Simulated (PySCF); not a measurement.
Input for PySCF:
```python
from pyscf import gto, scf, dft
import numpy

mol = gto.M(
    atom='''
C    -2.47872317   -0.30698683   -0.18935188
C    -1.15697557   -0.96081758   -0.39560285
I     0.61070332    0.21044122    0.09731135
H    -2.64557368   -0.00101957    0.84919800
H    -3.26426753   -1.00780463   -0.47616182
H    -2.59703766    0.61002780   -0.77682678
H    -1.04755767   -1.88176413    0.19730031
H    -0.99864680   -1.26599750   -1.44128263
''',
    basis='def2-tzvpd',
    ecp={'I': 'def2-tzvpd'},
    charge=1,
    spin=1,
    verbose=4,
)
print('smallest overlap eigenvalue', numpy.linalg.eigvalsh(mol.intor('int1e_ovlp'))[0])

mf = dft.UKS(mol)
mf.xc = 'b3lyp'
mf = mf.density_fit(auxbasis='def2-universal-jkfit')
mf.kernel()
```

Problem. What does this run give for the HOMO energy, nuclear repulsion energy, number of basis functions, total energy, Mulliken (on the basis functions themselves) charges in atom order?

Solution. 
| Item | Value |
|---|---|
| HOMO energy | -13.85 eV |
| nuclear repulsion energy | 119.7572 Eh |
| number of basis functions | 178 |
| total energy | -376.7129 Eh |
| Mulliken (on the basis functions themselves) charges in atom order | C1 -0.95, C2 -0.46, I3 0.65, H4 0.34, H5 0.31, H6 0.34, H7 0.39, H8 0.39 |

These values belong to the state on which the SCF converged, which isn't shown to be the lowest.
